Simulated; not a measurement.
Input (CCSD(T)/def2-TZVPP) for triplet BaF2 at a fixed linear geometry (an excited state; the ground state is a closed-shell singlet):

Input:
```yaml
crystal:
  periodic: [false, false, false]
  atoms:
    - {symbol: Ba, position_ang: [0.00000000, 0.00000000, 0.00000000]}
    - {symbol: F, position_ang: [0.00000000, 0.00000000, 2.29218159]}
    - {symbol: F, position_ang: [-0.00000000, -0.00000000, -2.29218159]}
basis:
  gaussian:
    orbitals: def2-TZVPP
magnetization: {spin_polarized: true, initial_magnetization: 2}
correlation: {method: ccsd_t, electrons: outside_noble_gas}
```

Output:

```
Functional definition: HF
integrals: 0.18 GiB planned
661 factors; integrals over basis functions are off by at most 1.2e-3 eV
mean field: 0.22 GiB planned
mean field evaluation 1: about -6093.3071 eV, gradient 2.1e1 eV
mean field evaluation 2: about -6093.3351 eV, gradient 2.1e1 eV
mean field evaluation 4: about -6095.3762 eV, gradient 2.3e0 eV
mean field evaluation 8: about -6095.4455 eV, gradient 1.6e-4 eV
mean field evaluation 16: about -6095.4455 eV, gradient 1.1e-4 eV
mean field evaluation 32: about -6096.3125 eV, gradient 8.1e-5 eV
mean field evaluation 64: about -6096.2759 eV, gradient 3.4e0 eV
mean field evaluation 96: about -6092.4161 eV, gradient 6.9e0 eV
mean field evaluation 128: about -6094.8954 eV, gradient 2.6e-1 eV
mean field evaluation 160: about -6093.5759 eV, gradient 6.6e0 eV
mean field evaluation 192: about -6094.6295 eV, gradient 2.9e-1 eV
mean field evaluation 224: about -6095.0220 eV, gradient 1.5e-1 eV
mean field evaluation 256: about -6094.8720 eV, gradient 7.8e-3 eV
mean field evaluation 288: about -6093.0887 eV, gradient 2.2e0 eV
mean field evaluation 320: about -6094.7397 eV, gradient 6.6e-2 eV
mean field evaluation 352: about -6094.6325 eV, gradient 1.9e-1 eV
mean field evaluation 384: about -6094.8721 eV, gradient 1.2e-2 eV
mean field evaluation 416: about -6094.2112 eV, gradient 4.0e-4 eV
mean field evaluation 448: about -6094.4001 eV, gradient 5.5e-3 eV
mean field evaluation 480: about -6093.8958 eV, gradient 3.0e-4 eV
mean field evaluation 512: about -6093.1890 eV, gradient 3.4e-2 eV
mean field evaluation 544: about -6093.0629 eV, gradient 2.1e0 eV
mean field evaluation 576: about -6093.1548 eV, gradient 5.2e-2 eV
mean field evaluation 608: about -6092.6702 eV, gradient 5.8e-1 eV
mean field evaluation 640: about -6092.6736 eV, gradient 1.4e-2 eV
mean field evaluation 672: about -6092.9027 eV, gradient 7.0e-2 eV
mean field evaluation 704: about -6092.3676 eV, gradient 1.2e-1 eV
mean field evaluation 736: about -6094.2354 eV, gradient 8.2e-1 eV
mean field evaluation 768: about -6093.9142 eV, gradient 7.0e0 eV
mean field evaluation 800: about -6093.8940 eV, gradient 7.2e-1 eV
mean field evaluation 832: about -6092.2095 eV, gradient 6.1e-1 eV
mean field evaluation 864: about -6094.9902 eV, gradient 1.8e0 eV
mean field evaluation 896: about -6093.8691 eV, gradient 1.4e-1 eV
mean field -6096.31245735 eV, -224.0353505784 hartree, gradient 2.7e-6 eV, S^2 2.006263; 33 other end points of the search recorded, 0 dependent functions left out
determinant -6096.31245735 eV, -224.0353505784 hartree, with singles and doubles -6109.60976854 eV, -224.5240177517 hartree
determinant -6096.05810664 eV, -224.0260033623 hartree, with singles and doubles -6109.22038481 eV, -224.5097081636 hartree
determinant -6095.44546825 eV, -224.0034893168 hartree, with singles and doubles -6109.71452267 eV, -224.5278673951 hartree
determinant -6095.00892135 eV, -223.9874465140 hartree, with singles and doubles -6108.36771655 eV, -224.4783731830 hartree
determinant -6094.87201864 eV, -223.9824154322 hartree, with singles and doubles -6108.18167846 eV, -224.4715364090 hartree
determinant -6094.74010868 eV, -223.9775678306 hartree, with singles and doubles -6107.93633676 eV, -224.4625202681 hartree
determinant -6094.63354489 eV, -223.9736516838 hartree, with singles and doubles -6107.82458578 eV, -224.4584134951 hartree
determinant -6094.63061310 eV, -223.9735439425 hartree, with singles and doubles -6107.81692487 eV, -224.4581319618 hartree
determinant -6094.63012759 eV, -223.9735261001 hartree, with singles and doubles -6107.81610786 eV, -224.4581019373 hartree
determinant -6094.40009972 eV, -223.9650727319 hartree, with singles and doubles -6108.91247124 eV, -224.4983925483 hartree
determinant -6094.27169282 eV, -223.9603538653 hartree, with singles and doubles -6108.49923432 eV, -224.4832063719 hartree
determinant -6094.21119989 eV, -223.9581307911 hartree, with singles and doubles -6107.57076353 eV, -224.4490856997 hartree
determinant -6093.89580530 eV, -223.9465402537 hartree, with singles and doubles -6108.60187976 eV, -224.4869785222 hartree
determinant -6093.88456758 eV, -223.9461272751 hartree, with singles and doubles -6108.16852771 eV, -224.4710531281 hartree
determinant -6093.18906615 eV, -223.9205680692 hartree, with singles and doubles -6108.06063521 eV, -224.4670881518 hartree
determinant -6093.15468908 eV, -223.9193047349 hartree, with singles and doubles -6107.52662355 eV, -224.4474635852 hartree
determinant -6093.04408923 eV, -223.9152402654 hartree, with singles and doubles -6107.62554838 eV, -224.4510990058 hartree
determinant -6092.91216664 eV, -223.9103922000 hartree, with singles and doubles -6107.41451217 eV, -224.4433435681 hartree
determinant -6092.90285506 eV, -223.9100500056 hartree, with singles and doubles -6107.35560183 eV, -224.4411786529 hartree
determinant -6096.31245735 eV, -224.0353505784 hartree, with singles and doubles -6109.67559136 eV, -224.5264366956 hartree
determinant -6096.05810664 eV, -224.0260033623 hartree, with singles and doubles -6109.28537543 eV, -224.5120965246 hartree
determinant -6095.44546825 eV, -224.0034893168 hartree, with singles and doubles -6109.76834247 eV, -224.5298452359 hartree
determinant -6096.31245735 eV, -224.0353505784 hartree, with singles and doubles -6109.70617024 eV, -224.5275604488 hartree
determinant -6096.05810664 eV, -224.0260033623 hartree, with singles and doubles -6109.28562715 eV, -224.5121057753 hartree
determinant -6095.44546825 eV, -224.0034893168 hartree, with singles and doubles -6109.77265212 eV, -224.5300036127 hartree
6 core orbitals not correlated, not the lowest: weight in the atoms' cores, before any rotation towards them, 0.527 or more for the frozen orbitals, at most 0.472 for the correlated occupied ones
reference -6095.44546825 eV, -224.0034893168 hartree; 9, 7 occupied and 87, 89 virtual orbitals, 661 factors
second order -14.18074614 eV of doubles, -0.00000000 eV of singles
coupled cluster: 0.54 GiB planned
coupled cluster: 0.80 GiB planned
cycle   1  -13.44086219 eV  change    -1.8e0 eV  update   7.1e-2
cycle   2  -14.20651775 eV  change   -7.7e-1 eV  update   4.1e-2
cycle   3  -14.29619478 eV  change   -9.0e-2 eV  update   2.0e-2
cycle   4  -14.31520177 eV  change   -1.9e-2 eV  update   8.2e-3
cycle   5  -14.32287418 eV  change   -7.7e-3 eV  update   3.8e-3
cycle   6  -14.32588718 eV  change   -3.0e-3 eV  update   2.2e-3
cycle   7  -14.32683498 eV  change   -9.5e-4 eV  update   1.2e-3
cycle   8  -14.32695161 eV  change   -1.2e-4 eV  update   6.2e-4
cycle   9  -14.32728807 eV  change   -3.4e-4 eV  update   2.7e-4
cycle  10  -14.32714992 eV  change    1.4e-4 eV  update   1.4e-4
cycle  11  -14.32719478 eV  change   -4.5e-5 eV  update   7.4e-5
cycle  12  -14.32721383 eV  change   -1.9e-5 eV  update   3.5e-5
cycle  13  -14.32721012 eV  change    3.7e-6 eV  update   1.5e-5
cycle  14  -14.32718740 eV  change    2.3e-5 eV  update   7.6e-6
cycle  15  -14.32718345 eV  change    3.9e-6 eV  update   3.0e-6
cycle  16  -14.32718374 eV  change   -3.0e-7 eV  update   1.4e-6
perturbative correction -0.46671396 eV, -0.0171514217 hartree
WARN: these amplitudes may be one of several solutions (largest doubles amplitude 0.08, level shift 14.24 eV)
Total energy: -6110.23936595 eV, -224.5471550297 hartree
```

The program attaches cautions to this result: other roots. The reference determinant is a saddle point of the unrestricted Hartree–Fock energy, not the lowest solution found; of the three determinants carried through CCSD, it gives the lowest CCSD energy.
